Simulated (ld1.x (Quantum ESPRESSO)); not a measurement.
**Plane-wave convergence, RRKJ potential for Bk (Z = 97)**

* Element: Bk
* Generator: ld1.x (Quantum ESPRESSO) 7.5
* Type: norm-conserving RRKJ (Kleinman–Bylander form)
* Functional: PBE
* Relativity: scalar-relativistic
* Frozen core: [Xe] 4f14 5d10 5f8
* Valence charge: 11
* Reference configuration: 6s2 6p6 6d1 7s2 7p0
* Partial waves: 6p (bound): rc 2.20 bohr; 6d (bound): rc 4.05 bohr; 6s (bound): rc 1.55 bohr
* Local potential: the s channel
* Core correction: none
* rho0: 0.01

Occupied shells without a wave of their own: 7s. They enter only through the test configuration that unscreens the potential.

The pseudo-atom Hamiltonian at the reference potential is diagonalised in spherical Bessel functions j_l(qr) that vanish at 20 bohr, with q² up to the cutoff. All-electron valence levels (Ry): 6p -1.9506, 7p -0.0814, 6d -0.1403, 6s -4.2689, 7s -0.3386.

Task: How do the lowest levels (Ry) of each channel move with the cutoff, and are there ghosts?

Result:

```json
{"cutoff (Ry)": "8", "p #1": "-1.8999", "p #2": "-0.0782", "d #1": "-0.1388", "s #1": "-3.5690", "s #2": "-0.2720", "s #3": "0.0046", "f #1": "0.0957", "Σ f·Δε (mRy)": "1860.6"}
{"cutoff (Ry)": "18", "p #1": "-1.9355", "p #2": "-0.0817", "d #1": "-0.1403", "s #1": "-4.1524", "s #2": "-0.3305", "s #3": "-0.0033", "f #1": "0.0957", "Σ f·Δε (mRy)": "361.7"}
{"cutoff (Ry)": "35", "p #1": "-1.9504", "p #2": "-0.0828", "d #1": "-0.1403", "s #1": "-4.2273", "s #2": "-0.3455", "s #3": "-0.0053", "f #1": "0.0957", "Σ f·Δε (mRy)": "92.3"}
{"cutoff (Ry)": "55", "p #1": "-1.9506", "p #2": "-0.0829", "d #1": "-0.1403", "s #1": "-4.2637", "s #2": "-0.3486", "s #3": "-0.0057", "f #1": "0.0957", "Σ f·Δε (mRy)": "12.4"}
{"cutoff (Ry)": "90", "p #1": "-1.9506", "p #2": "-0.0829", "d #1": "-0.1403", "s #1": "-4.2678", "s #2": "-0.3493", "s #3": "-0.0058", "f #1": "0.0957", "Σ f·Δε (mRy)": "2.6"}
{"cutoff (Ry)": "140", "p #1": "-1.9506", "p #2": "-0.0829", "d #1": "-0.1403", "s #1": "-4.2689", "s #2": "-0.3494", "s #3": "-0.0058", "f #1": "0.0957", "Σ f·Δε (mRy)": "0.2"}
{"cutoff (Ry)": "400", "p #1": "-1.9506", "p #2": "-0.0829", "d #1": "-0.1403", "s #1": "-4.2690", "s #2": "-0.3495", "s #3": "-0.0058", "f #1": "0.0957", "Σ f·Δε (mRy)": "0.0"}
```

Result: no extra level below or beside the all-electron valence levels (p, d, s, f tested); 10 mRy is reached at 60 Ry and 1 mRy at 110 Ry.

Its largest configuration-test error is -597 meV.

Timing: the calculation behind this took 3.9 s of wall time on one thread (processor not recorded).
